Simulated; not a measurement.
Values are calculated unless marked as measured or tabulated.
Task: All-electron atom: At+ in [Xe] 4f14 5d9 6s2 6p5 (not the ground configuration). Code: a radial shooting solver on a logarithmic mesh with Libxc functionals. Model: scalar-relativistic Kohn-Sham, PBE, spin-polarised, spherical densities, point nucleus; open shells are filled with parallel spins first (spin-orbit coupling, left out, can overturn this in heavy ions). Some entries of the table are withheld. Estimate them.

| orbital | occ. | eigenvalue (eV) | r(max) (bohr) | <r^2> (bohr^2) |
|---|---|---|---|---|
| 1s up | 1 | -95960.91 | 0.009291 | 0.0003248 |
| 1s down | 1 | -95960.88 | 0.009291 | 0.0003248 |
| 2s up | 1 | -17409.87 | 0.05430 | 0.004905 |
| 2s down | 1 | -17409.72 | 0.05429 | 0.004905 |
| 2p up | 3 | -14803.81 | 0.04556 | 0.004237 |
| 2p down | 3 | -14803.68 | 0.04556 | 0.004237 |
| 3s up | 1 | -4259.946 | 0.1532 | 0.03148 |
| 3s down | 1 | -4259.875 | 0.1532 | 0.03148 |
| 3p up | 3 | -3520.888 | 0.1542 | 0.03294 |
| 3p down | 3 | -3520.809 | 0.1542 | 0.03294 |
| 3d up | 5 | -2803.173 | 0.1257 | 0.02731 |
| 3d down | 5 | -2803.054 | 0.1257 | 0.02731 |
| 4s up | 1 | -1015.554 | 0.3433 | 0.1488 |
| 4s down | 1 | -1015.400 | 0.3433 | 0.1488 |
| 4p up | 3 | -773.5904 | 0.3636 | 0.1713 |
| 4p down | 3 | -773.4446 | 0.3636 | 0.1713 |
| 4d up | 5 | -504.6628 | 0.3684 | 0.1903 |
| 4d down | 5 | -504.4936 | 0.3684 | 0.1902 |
| 4f up | 7 | -210.4519 | 0.3275 | 0.2069 |
| 4f down | 7 | -210.2514 | 0.3275 | 0.2066 |
| 5s up | 1 | -202.1061 | 0.7354 | 0.6919 |
| 5s down | 1 | -201.3220 | 0.7349 | 0.6910 |
| 5p up | 3 | -132.0365 | (1) | (2) |
| 5p down | 3 | -131.1435 | (3) | (4) |
| 5d up | 5 | -53.8884 | 0.9580 | 1.391 |
| 5d down | 4 | -52.9268 | 0.9575 | 1.391 |
| 6s up | 1 | -30.4385 | 1.675 | 3.923 |
| 6s down | 1 | -29.5592 | 1.674 | 3.942 |
| 6p up | 3 | -16.1181 | 2.057 | (5) |
| 6p down | 2 | -15.3393 | 2.063 | (6) |

Result: 
(1) 5p up r(max) (bohr): 0.8182
(2) 5p up <r^2> (bohr^2): 0.8911
(3) 5p down r(max) (bohr): 0.8177
(4) 5p down <r^2> (bohr^2): 0.8902
(5) 6p up <r^2> (bohr^2): 6.364
(6) 6p down <r^2> (bohr^2): 6.495

Cost: the run behind this took 0.42 s on one thread (processor not recorded).
